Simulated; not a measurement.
Reactions of `O[SiH](O)[O][AlH2]`.

Computed with an electronic-structure code on PBE0-D4/def2-TZVP structures; ΔE is electronic, products minus reactants. CCSD(T)/CBS is the MP2 limit (def2-TZVPP, def2-QZVPP) plus CCSD(T) − MP2 in def2-TZVPP, frozen cores. This one scheme is used for every species. DFT in def2-TZVPP. For Br, Ga outer-core shells are correlated without core-valence functions, which leaves a few kJ/mol of doubt a bond. Scalar relativity is left out up to krypton. One conformer a species, not always the lowest.

```tsv
reaction	CCSD/CBS(def2) (kJ/mol)	ωB97X-V (kJ/mol)	CCSD(T)/CBS(def2) (kJ/mol)
`O[SiH](O)[O][AlH2]` + SiH₄ → `O[SiH]([SiH3])[O][AlH2]` + H₂O	133	131	130
`O[SiH](O)[O][AlH2]` + `CC(C)CN` → `NC[SiH](O)O` + `CC(C)[O][AlH2]`	197	183	194
`O[SiH](O)[O][AlH2]` + `F[CH2][AlH][Br]` → `O[SiH](Br)[O][AlH2]` + `[OH][AlH][CH2]F`	34	32	33
`O[SiH](O)[O][AlH2]` + `O[Si](F)(F)F` → `O[SiH](O)O[Si](F)(F)F` + `[OH][AlH2]`	2	2	2
`O[SiH](O)[O][AlH2]` + HCl → `[AlH2][Cl]` + `O[SiH](O)O`	-5	-7	-5
`O[SiH](O)[O][AlH2]` + `NB(O)F` → `OB(F)[NH][AlH2]` + `O[SiH](O)O`	61	58	59
`O[SiH](O)[O][AlH2]` + `[OH][GaH2]` → `[AlH2][O][GaH2]` + `O[SiH](O)O`	10	8	10
`O[SiH](O)[O][AlH2]` + `O[SiH](F)C[SiH3]` → `O[SiH]([SiH3])[O][AlH2]` + `OC[SiH](O)F`	254	239	252
`O[SiH](O)[O][AlH2]` + HBr → `O[SiH](Br)[O][AlH2]` + H₂O	7	10	5
`O[SiH](O)[O][AlH2]` + `[NH2][Al]([OH])[Br]` → `O[SiH](Br)[O][AlH2]` + `[NH2][Al]([OH])[OH]`	38	38	37
```

Largest T1 diagnostic: 0.015, for `[OH][GaH2]`.

Wall-clock times of runs on species here (2 to 16 atoms): PBE0-D4/def2-TZVPP single point (25 runs), 0.2 to 5.5 s each on 2 to 4 threads, plus one NVIDIA H100 GPU for one of the runs; PBE0-D4/def2-TZVP vibrational analysis (21 runs), 0.8 s to 4.1 min each on 2 to 4 threads, plus one NVIDIA H100 GPU for one of the runs. They ran on various AMD EPYC, Arm Neoverse and Intel Xeon processors (where recorded). Some hosts and some GPUs were shared, and the program was a development build.
